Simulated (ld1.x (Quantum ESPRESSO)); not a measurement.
An odd input for ld1.x (Quantum ESPRESSO) 7.5 (Ac)

Command:

```bash
ld1.x < Ac.in > Ac.out
```

Input:

```
&input
   title='Ac', zed=89., rel=1, dft='PBE', iswitch=3,
   config='[Rn] 5f-2 6d1 7s2 7p0',
   nld=4, rlderiv=4.50, eminld=-5.0, emaxld=5.0, deld=0.02
 /
 &inputp
   pseudotype=3, lpaw=.true., tm=.true., lloc=-2, rcloc=2.35,
   nlcc=.true., new_core_ps=.true.,
   which_augfun='BESSEL', rmatch_augfun=1.80,
   file_pseudopw='Ac.UPF', file_wfcaegen='ae.wfc', file_wfcncgen='nc.wfc', file_beta='beta', file_chi='chi', file_wfcusgen='us.wfc'
 /
8
6S  1  0   2.00   0.00  2.10  2.40  0.0
7S  2  0   2.00   0.00  2.10  2.40  0.0
6P  2  1   6.00   0.00  3.50  3.85  0.0
9P  3  1   0.00   0.00  3.50  3.85  0.0
6D  3  2   1.00   0.00  3.30  4.15  0.0
6D  3  2   0.00   1.55  3.30  4.15  0.0
5F  4  3  -2.00   0.40  3.05  3.90  0.0
5F  4  3  -2.00   2.05  3.05  3.90  0.0
 &test
   configts(1)='6s2 6p6 6d1 7s2 7p0'
 /
```

This is an input that runs to its end, with one change: label 7P replaced by a shell that config does not hold. The unchanged file is no sound one. The ghost test of this file was not conclusive. Its overlap operator is not positive definite in a basis up to 400 Ry (lowest eigenvalue p -0.16), so the file is unfit for use: the generalised eigenproblem breaks down once the basis is large enough, and its test numbers describe a broken file.

**Question.** How does the run end?

**Answer.** The program refuses the input: "ld1_setup: no all electron for this ps".

```
Program LD1 v.7.5

 %%%%%%%%%%%%%%%%%%%%%%%%%%%%%%%%%%%%%%%%%%%%%%%%%%%%%%%%%%%%%%%%%%%%%%%%%%%%%%
     Error in routine ld1_setup (4):
     no all electron for this ps
 %%%%%%%%%%%%%%%%%%%%%%%%%%%%%%%%%%%%%%%%%%%%%%%%%%%%%%%%%%%%%%%%%%%%%%%%%%%%%%

     stopping ...
```
